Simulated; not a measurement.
Reactions of `[SiH3]C=CC[SiH3]`.

Program: an electronic-structure code. Geometries: PBE0-D4/def2-TZVP. ΔE: electronic, gas phase. CCSD(T)/CBS is the MP2 limit (def2-TZVPP, def2-QZVPP) plus CCSD(T) − MP2 in def2-TZVPP, frozen cores. This one scheme is used for every species. Double bonds are as drawn, so ΔE can hold a change between cis and trans. DFT in def2-TZVPP. For Mg outer-core shells are correlated without core-valence functions, which leaves a few kJ/mol of doubt a bond. One conformer a species, not always the lowest.

```csv
reaction,ωB97X-V (kJ/mol),CCSD(T)/CBS(def2) (kJ/mol)
`[SiH3]/C=C/C[SiH3]` → `C[SiH2]/C=C/[SiH3]`,-29,-32
`[SiH3]/C=C/C[SiH3]` + `C=N[SiH](C)Cl` → `C=N[SiH](C)[SiH3]` + `[SiH3]C/C=C/Cl`,179,185
`[SiH3]/C=C/C[SiH3]` + H₂ → `C=CC[SiH3]` + SiH₄,-20,-16
`[SiH3]/C=C/C[SiH3]` + `S[SiH2]S` → `[SiH3]S[SiH2]S` + `C=CC[SiH3]`,-58,-60
`[SiH3]/C=C/C[SiH3]` → `C=C(C)[SiH2][SiH3]`,-2,-1
`[SiH3]/C=C/C[SiH3]` + H₂O → `O/C=C/[SiH3]` + `C[SiH3]`,5,20
`[SiH3]/C=C/C[SiH3]` + `[OH][MgH]` → `[MgH][O][SiH3]` + `C=CC[SiH3]`,-116,-118
`[SiH3]/C=C/C[SiH3]` → `C=CC[SiH3]` + `[SiH2]`,249,240
`[SiH3]/C=C/C[SiH3]` + `NB(Cl)CF` → `NB([SiH3])CF` + `[SiH3]C/C=C/Cl`,143,147
`[SiH3]/C=C/C[SiH3]` + `O[SiH](O)[SiH2]Cl` → `O[SiH](O)[SiH2][SiH3]` + `[SiH3]C/C=C/Cl`,135,140
```

Largest T1 diagnostic: 0.014, for `[SiH2]`.

Wall times of runs on species here: CCSD(T)/def2-TZVPP single point (21 runs), 0.1 s to 22 min each. They ran on 2 to 4 threads of various AMD EPYC, Arm Neoverse and Intel Xeon processors (where recorded), plus one NVIDIA H100 GPU for one of the runs. Some shared hosts and GPUs; development build.
